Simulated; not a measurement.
The gradient vanishes at this geometry of OsF6.

```xyz
7

Os     0.0000     0.0000    -0.0001
F      1.1770    -0.4129    -1.3816
F     -1.1764     0.4132     1.3818
F     -1.2378     0.6898    -1.2068
F     -0.8299    -1.6585    -0.1581
F      0.8296     1.6586     0.1579
F      1.2375    -0.6901     1.2068
```
Charge 0, spin multiplicity 3.

**Question.** Is this stationary point a minimum or a saddle point for PBE-D3(BJ)/def2-TZVP with def2 ECPs, unrestricted? Give the evidence from the Hessian.

**Answer.** Minimum. Vibrational wavenumbers (cm⁻¹): 162, 162, 210, 232, 233, 261 (the lowest ones). The finite-difference Hessian keeps the D3 coordination weights fixed. At this point <S²> = 2.00. Spin–orbit coupling is left out, which matters for heavy atoms. The multiplicity was held at 3; other spin states were not compared, and one may lie lower.
